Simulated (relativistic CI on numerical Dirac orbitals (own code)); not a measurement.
## Sensitivity of the levels of Cf LXXVI to α and to the nuclear radius

These numbers are calculated, not measured: Dirac-Coulomb-Breit CI, separate exchange-only KLI orbitals for each configuration, derivatives by finite differences, unscaled Slater integrals, QED left out (own radial code, finite nucleus).

Configurations in the expansion (outside the closed core [Ne]): 3s²3p⁶3d⁵, 3s²3p⁵3d⁶, 3s²3p⁴3d⁷, 3s3p⁶3d⁶, 3p⁶3d⁷, 3s3p⁵3d⁷, 3s²3p⁶3d⁴4s, 3s²3p⁶3d³4s². Levels of other configurations are missing.

With x = (α/α₀)² − 1 an excitation energy changes as ω = ω₀ + qx; K = 2q/ω₀ is the relative enhancement. Terms are leading LS components, so labels can repeat. The field-shift factor is F = δν/δ⟨r²⟩ for the transition from the lowest level.

Lowest level 3s²3p⁶3d⁵ ²D5/2.

```tsv
Level	ω₀ (cm⁻¹)	q (cm⁻¹)	F (GHz/fm²)
3s²3p⁶3d⁵ ⁶S5/2	2008266	2.241e+06	228
3s²3p⁶3d⁵ ²H11/2	2128023	2.183e+06	230
3s²3p⁶3d⁵ ⁴G7/2	2128275	2.218e+06	228
3s²3p⁶3d⁵ ⁴D3/2	2162170	2.242e+06	228
3s²3p⁶3d⁵ ²G9/2	2209968	2.21e+06	230
3s²3p⁶3d⁵ ²D5/2	2265402	2.228e+06	230
3s²3p⁶3d⁵ ²F7/2	2311877	2.225e+06	230
3s²3p⁶3d⁵ ²S1/2	2339257	2.265e+06	231
3s²3p⁶3d⁵ ²D3/2	2552358	2.274e+06	240
3s²3p⁶3d⁵ ⁶S5/2	4124285	4.477e+06	454
3s²3p⁶3d⁵ ⁴G11/2	4215496	4.428e+06	457
3s²3p⁶3d⁵ ⁴D7/2	4227066	4.463e+06	454
3s²3p⁶3d⁵ ⁴G9/2	4244259	4.442e+06	455
3s²3p⁶3d⁵ ²I13/2	4261048	4.397e+06	458
3s²3p⁶3d⁵ ⁴D1/2	4327702	4.49e+06	456
3s²3p⁶3d⁵ ⁴P3/2	4334678	4.485e+06	459
3s²3p⁶3d⁵ ²F5/2	4339777	4.466e+06	456
3s²3p⁶3d⁵ ²H9/2	4393076	4.453e+06	461
3s²3p⁶3d⁵ ²G7/2	4421302	4.445e+06	457
3s²3p⁶3d⁵ ²D3/2	4450827	4.46e+06	453
3s²3p⁶3d⁵ ⁴F5/2	4461820	4.483e+06	462
3s²3p⁶3d⁵ ²G7/2	4528867	4.46e+06	462
3s²3p⁶3d⁵ ⁴P1/2	4537902	4.484e+06	459
```

At this charge energies of transitions that change n are usually good to better than 1 %, and those within a shell (Δn = 0) to a few per cent.

(1) Which transition from the lowest level has the largest |K|?

## Answers

(1) 3s²3p⁶3d⁵ ⁶S5/2 at 2008266 cm⁻¹, K = 2.23.
